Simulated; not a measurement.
The same path of C2H10Si2 (14 atoms, charge 0, multiplicity 1) was run twice with different band settings.

Computed with an electronic-structure code, RKS r2SCAN-D4/6-31G*.

Relaxed end points:

```xyz
14
Properties=species:S:1:pos:R:3
Si -0.039 -0.077 0.314
H -0.365 -0.284 1.761
Si 2.292 0.054 0.111
H 2.959 -1.196 0.583
H 2.692 0.261 -1.315
H 2.852 1.192 0.900
C -0.837 1.533 -0.270
H -1.928 1.490 -0.159
H -0.474 2.393 0.306
H -0.615 1.721 -1.328
C -0.700 -1.543 -0.678
H -1.788 -1.628 -0.571
H -0.476 -1.428 -1.746
H -0.254 -2.488 -0.344
```

```xyz
14
Properties=species:S:1:pos:R:3
Si -0.014 -0.055 0.330
H -0.269 -0.204 1.798
Si 2.305 0.035 0.003
H 2.973 -1.226 0.448
H 2.628 0.226 -1.445
H 2.925 1.169 0.753
C -0.820 1.544 -0.273
H -0.642 1.694 -1.345
H -1.906 1.516 -0.114
H -0.426 2.419 0.258
C -0.743 -1.547 -0.571
H -1.828 -1.601 -0.417
H -0.559 -1.484 -1.651
H -0.305 -2.486 -0.211
```

Common settings: movable images 9; spring 5.0 eV/Å²; start path through a guess of the saddle point; force threshold 0.05 eV/Å; end points relaxed.

| run | climbing image | optimiser | iteration limit |
| --- | --- | --- | --- |
| 1 | yes | quadratic models (default) | 58 |
| 2 | from the first iteration | lbfgs | 60 |

Question: What does each run give, and how far can it be trusted?

Answer: Run 1: converged after 18 iterations, highest image 0.067 eV above the first end. A vibrational analysis at the climbing image gives one clearly imaginary mode, 166i cm⁻¹: a first-order saddle point.
Run 2: converged after 33 iterations, highest image 0.139 eV above the first end. The order of the stationary point at the top wasn't checked. Another band between the same ends, with other settings, climbed to 0.067 eV only, so this may not be the lowest route.

Wall times: r2SCAN-D4/6-31G* relaxation (2 runs, 14 atoms), 23 to 85 s each; r2SCAN-D4/6-31G* vibrational analysis, 2.1 min; r2SCAN-D4/6-31G* path search (2 runs, 14 atoms), 6.9 to 12 min each. They ran on 2 threads of AMD EPYC 7B13 (Zen 3). Launch command: `dft run input.yaml --threads 2 --pin off --max-ram 3072MiB --backend cpu --events-out ev --progress --plain --runs-dir out`. The times give a sense of scale, and aren't a controlled comparison. The hosts were shared with other jobs. The program was a development build.
